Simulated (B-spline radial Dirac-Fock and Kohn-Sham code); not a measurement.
Level of theory: relaxed Dirac-Fock hole states (ΔSCF) with Breit and QED corrections and a finite nucleus; a radial atomic solver. Free neutral atoms.

Q: Order these X-ray lines by photon energy, lowest first.
A. Th Lβ6
B. Hf Lγ1
C. Ir Lβ3
D. Md Lα1
E. At Lℓ
F. Th Lγ1

A: E (9887.3 eV), B (10512.8 eV), C (10869.5 eV), A (14963.8 eV), D (16736.7 eV), F (18973.7 eV).

Values without a named source are computed, but for edge energies of neutral atoms, which are taken from tables.
